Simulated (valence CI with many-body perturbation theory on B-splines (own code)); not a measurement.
## Bh V: electric-dipole lines

Calculated by valence CI with perturbative core correlation (CI+MBPT): three valence electrons over a frozen Dirac-Fock core [Rn] 5f14, a basis of 7 s, 7 p, 8 d, 6 f, 4 g, 1 h functions for each j, with the one-electron correlation potential Σ1 (screened to all orders), the two-electron term Σ2, the three-electron term Σ3, Breit, model QED; selected single and double excitations, second order for the rest, scaled by the run's own slope (own B-spline code, finite nucleus).

No measured levels were compared; by estimate terms of the open shell hold to 2 to 4 % of their energy, and close levels can change places; different configurations can be misplaced against each other by 1,000 to 8,000 cm⁻¹. The list stops below the first excitations out of the core.

Lines 301 to 350 of 600 in falling wavelength, among levels below 214970 cm⁻¹, chosen from the strongest by gf and those to the six lowest levels. Wavelengths and rates use the calculated energies, so an error of 2000 cm⁻¹ moves a line at 90.48 nm by 1.8 % and its rate by three times that or more. Electric multipoles are in the length gauge, E1 and E2 with the static RPA response of the core. Weak lines are less certain than strong ones. Lines between different terms over intervals too small for the method are left out, as are lines whose strength nearly cancels. Where a level lies close to another of its J and parity, the split of strength between their lines is uncertain. The highest levels of a list are the least certain.

Levels are named by their leading jj configuration (3d3/2^4 stands for four electrons in 3d with j = 3/2), which in mixed levels can hold well under half, so a name can repeat and another be missing. Letters in brackets count levels of one name in rising energy.

| λ vac (nm) | Upper | Lower | A (s⁻¹) | S (a.u.) |
| --- | --- | --- | --- | --- |
| 90.48 | (7s^2 7p1/2) J=1/2 | (6d5/2^3) J=3/2 | 3.53e+08 | 2.58e-01 |
| 90.25 | (6d3/2^2 7p3/2) J=5/2 | (6d3/2^2 7s) J=3/2 | 1.69e+09 | 3.69e+00 |
| 90.18 | (6d3/2 7s 7p3/2) J=5/2 [b] | (6d5/2^2 7s) J=7/2 | 2.61e+08 | 5.67e-01 |
| 90.09 | (6d3/2 7s 7p3/2) J=5/2 [a] | (6d3/2 6d5/2 7s) J=5/2 [c] | 3.26e+08 | 7.07e-01 |
| 90.04 | (6d5/2^2 7p1/2) J=7/2 | (6d3/2^2 6d5/2) J=9/2 | 2.34e+07 | 6.74e-02 |
| 89.91 | (6d3/2 6d5/2 7p1/2) J=3/2 [a] | (6d3/2^3) J=3/2 | 7.74e+06 | 1.11e-02 |
| 89.86 | (6d5/2^2 7p3/2) J=3/2 [a] | (6d5/2^2 7s) J=5/2 [a] | 1.32e+09 | 1.88e+00 |
| 89.84 | (6d3/2 6d5/2 7p3/2) J=3/2 [d] | (6d3/2 6d5/2 7s) J=3/2 [b] | 4.17e+08 | 5.97e-01 |
| 89.74 | (6d5/2^2 7p3/2) J=7/2 [b] | (6d5/2^2 7s) J=5/2 [a] | 6.64e+08 | 1.90e+00 |
| 89.71 | (6d5/2 7s 7p3/2) J=3/2 [a] | (6d5/2^2 7s) J=3/2 | 1.02e+09 | 1.45e+00 |
| 89.71 | (6d3/2 7s 7p1/2) J=3/2 [b] | (6d3/2^2 6d5/2) J=3/2 | 1.63e+08 | 2.32e-01 |
| 89.67 | (6d5/2^2 7p3/2) J=5/2 [a] | (6d5/2^3) J=3/2 | 1.18e+09 | 2.53e+00 |
| 89.61 | (6d3/2 6d5/2 7p3/2) J=1/2 [b] | (6d3/2 6d5/2 7s) J=3/2 [b] | 1.45e+09 | 1.03e+00 |
| 89.60 | (6d5/2^2 7p1/2) J=1/2 | (6d3/2 6d5/2^2) J=3/2 | 1.08e+09 | 7.66e-01 |
| 89.23 | (6d3/2 6d5/2 7p3/2) J=9/2 [b] | (6d3/2 6d5/2 7s) J=9/2 | 1.05e+09 | 3.69e+00 |
| 89.15 | (6d3/2^2 7p3/2) J=1/2 | (6d3/2^2 7s) J=3/2 | 5.65e+09 | 3.96e+00 |
| 89.11 | (6d3/2 6d5/2 7p3/2) J=7/2 [b] | (6d3/2 6d5/2^2) J=5/2 | 5.51e+08 | 1.54e+00 |
| 89.04 | (6d3/2 6d5/2 7p3/2) J=5/2 [b] | (6d3/2 6d5/2^2) J=7/2 [b] | 8.13e+08 | 1.70e+00 |
| 88.85 | (6d3/2 7s 7p3/2) J=3/2 [b] | (6d3/2 6d5/2 7s) J=1/2 | 4.00e+08 | 5.54e-01 |
| 88.85 | (6d5/2^2 7p3/2) J=3/2 [a] | (6d5/2^3) J=3/2 | 3.29e+08 | 4.56e-01 |
| 88.84 | (6d3/2^2 7p3/2) J=3/2 [b] | (6d3/2 6d5/2^2) J=3/2 | 4.99e+08 | 6.90e-01 |
| 88.78 | (6d3/2 6d5/2 7p3/2) J=5/2 [d] | (6d3/2 6d5/2 7s) J=3/2 [b] | 1.15e+09 | 2.38e+00 |
| 88.77 | (6d3/2 6d5/2 7p3/2) J=1/2 [a] | (6d3/2^2 7s) J=1/2 | 4.15e+08 | 2.86e-01 |
| 88.76 | (6d5/2^2 7p1/2) J=9/2 | (6d3/2^2 6d5/2) J=9/2 | 8.47e+07 | 2.92e-01 |
| 88.76 | (6d3/2 6d5/2 7p3/2) J=7/2 [c] | (6d3/2 6d5/2 7s) J=9/2 | 1.65e+09 | 4.55e+00 |
| 88.73 | (6d5/2 7s 7p3/2) J=1/2 | (6d5/2^2 7s) J=1/2 | 4.78e+08 | 3.29e-01 |
| 88.67 | (6d5/2 7s 7p1/2) J=5/2 [b] | (6d3/2 6d5/2^2) J=5/2 | 1.56e+08 | 3.22e-01 |
| 88.66 | (6d3/2^2 8s) J=3/2 | (6d3/2^2 7p1/2) J=3/2 | 3.86e+08 | 5.32e-01 |
| 88.53 | (6d5/2^2 7p1/2) J=7/2 | (6d3/2^2 6d5/2) J=7/2 | 1.61e+07 | 4.41e-02 |
| 88.41 | (6d5/2^2 7p3/2) J=7/2 [a] | (6d3/2 6d5/2 7s) J=7/2 [b] | 9.20e+07 | 2.51e-01 |
| 88.38 | (6d3/2 6d5/2 7p3/2) J=3/2 [b] | (6d3/2 6d5/2^2) J=5/2 | 2.09e+09 | 2.85e+00 |
| 88.35 | (6d5/2 7s 7p3/2) J=7/2 [b] | (6d5/2 7s^2) J=5/2 | 3.70e+09 | 1.01e+01 |
| 88.33 | (6d3/2 6d5/2 7p3/2) J=5/2 [c] | (6d3/2 6d5/2 7s) J=3/2 [a] | 1.99e+09 | 4.07e+00 |
| 88.32 | (6d3/2 6d5/2 7p3/2) J=7/2 [b] | (6d3/2 6d5/2 7s) J=5/2 [a] | 4.48e+08 | 1.22e+00 |
| 88.26 | (6d3/2 6d5/2 7p3/2) J=3/2 [c] | (6d3/2 6d5/2 7s) J=3/2 [a] | 4.17e+08 | 5.67e-01 |
| 88.16 | (6d3/2^2 8s) J=5/2 | (6d3/2^2 7p1/2) J=3/2 | 1.24e+08 | 2.52e-01 |
| 88.05 | (6d5/2^2 7p3/2) J=5/2 [a] | (6d3/2 6d5/2 7s) J=7/2 [b] | 1.48e+08 | 3.00e-01 |
| 87.93 | (6d5/2^2 7p3/2) J=5/2 [b] | (6d5/2^2 7s) J=5/2 [a] | 3.49e+08 | 7.02e-01 |
| 87.93 | (6d3/2^2 7p3/2) J=7/2 | (6d3/2^2 6d5/2) J=9/2 | 2.31e+09 | 6.21e+00 |
| 87.89 | (6d3/2^2 7p3/2) J=3/2 [a] | (6d3/2^2 6d5/2) J=1/2 | 3.01e+08 | 4.04e-01 |
| 87.84 | (6d3/2 6d5/2 7p3/2) J=5/2 [a] | (6d3/2 6d5/2^2) J=3/2 | 4.07e+08 | 8.17e-01 |
| 87.76 | (6d3/2^2 7d3/2) J=1/2 | (6d3/2^2 7p1/2) J=3/2 | 4.34e+09 | 2.90e+00 |
| 87.70 | (6d3/2^2 7d3/2) J=5/2 | (6d3/2^2 7p1/2) J=3/2 | 2.70e+09 | 5.39e+00 |
| 87.67 | (6d3/2 6d5/2 7p3/2) J=9/2 [b] | (6d3/2 6d5/2^2) J=7/2 [b] | 7.07e+07 | 2.35e-01 |
| 87.66 | (6d3/2 7s 7p3/2) J=1/2 [b] | (6d3/2 7s^2) J=3/2 | 5.50e+09 | 3.66e+00 |
| 87.61 | (6d3/2 6d5/2 7p1/2) J=5/2 [b] | (6d3/2^3) J=3/2 | 1.01e+08 | 2.00e-01 |
| 87.58 | (6d3/2 6d5/2 7p3/2) J=7/2 [b] | (6d3/2 6d5/2 7s) J=7/2 [a] | 4.42e+08 | 1.17e+00 |
| 87.53 | (6d3/2 6d5/2 7p3/2) J=9/2 [a] | (6d3/2 6d5/2^2) J=9/2 | 6.72e+08 | 2.23e+00 |
| 87.52 | (6d3/2 6d5/2 7p3/2) J=3/2 [a] | (6d3/2 6d5/2^2) J=3/2 | 7.97e+08 | 1.05e+00 |
| 87.52 | (6d3/2^2 7p3/2) J=3/2 [b] | (6d3/2 6d5/2^2) J=1/2 | 9.69e+08 | 1.28e+00 |

Timing: the run behind this took 1.8 min (wall time) on one thread of Intel Xeon at 2.3 GHz. The host was shared with other jobs.
